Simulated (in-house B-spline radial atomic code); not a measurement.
Hs⁺. Computed with a B-spline radial atomic code. Model: all-electron spherical atom, spin shells full or empty, radial basis limit, no spin-orbit coupling, Breit or QED, empty-state partial waves extrapolated as (l+1/2)^-4, RPA, G0W0 and static COHSEX of the highest shell as one setting changes (uncorrelated shells keep exact exchange).

Without the two-electron picture change, core correlation of heavy ions comes too large.

Given: element Hs; charge 1; filled core Rn; hamiltonian one-electron scalar X2C; mean-field start r2SCAN; highest l of empty states 9; nuclear rms radius 5.9666 fm; highest mean-field shell 7s down.

Shell: 5f 7 7, 6d 5 0, 7s 1 1 (electrons up and down).

| lowest nl shells left uncorrelated | RPA correlation energy (hartree) | G0W0 level (eV) | G0W0 minus most complete (meV) | COHSEX level (eV) | removal by RPA minus most complete (meV) |
| --- | --- | --- | --- | --- | --- |
| 0 | -10.297 | -17.943 | 0 | -20.278 | 0 |
| 1 | -9.892 | -17.943 | 0.1 | -20.278 | -0.1 |
| 2 | -9.6422 | -17.943 | -0.2 | -20.279 | 0.3 |
| 3 | ? | ? | ? | ? | ? |
| 4 | -8.7351 | -17.944 | -1 | -20.281 | 1.1 |
| 5 | -8.0732 | -17.944 | -0.5 | -20.281 | 0.7 |
| 6 | -6.9475 | -17.941 | 2.4 | -20.275 | -1.4 |
| 7 | ? | ? | ? | ? | ? |
| 8 | -6.17 | -17.945 | -1.3 | -20.288 | 1.9 |
| 9 | -5.1284 | -17.937 | 6 | -20.276 | -5.4 |
| 10 | -3.6137 | -17.912 | 30.9 | -20.239 | -20.2 |
| 11 | -3.4625 | -17.921 | 22.1 | -20.26 | -11.7 |
| 12 | -2.9696 | -17.923 | 20 | -20.272 | -11.3 |
| 13 | -2.0782 | -17.905 | 38.4 | -20.233 | -32.9 |
| 14 | -1.8921 | -17.933 | 10.5 | -20.293 | -17.9 |
| 15 | -1.274 | -17.81 | 133.5 | -20.217 | -214.2 |
| 16 | -0.25983 | -17.513 | 430.4 | -19.75 | -419.1 |

**Question.** What follows for lowest nl shells left uncorrelated = 7?

**Answer.** RPA correlation energy -6.7562 hartree; G0W0 level -17.945 eV; G0W0 minus most complete -1.8 meV; COHSEX level -20.286 eV; removal by RPA minus most complete 2.6 meV.

**Question.** What follows for lowest nl shells left uncorrelated = 3?

**Answer.** RPA correlation energy -8.9458 hartree; G0W0 level -17.943 eV; G0W0 minus most complete 0.2 meV; COHSEX level -20.278 eV; removal by RPA minus most complete -0.1 meV.

Cost: 17 timed runs behind this took 6.1 to 44 s of wall time each (median 23 s), on one thread of Arm Neoverse N1. The hosts were shared, so the times are rough.
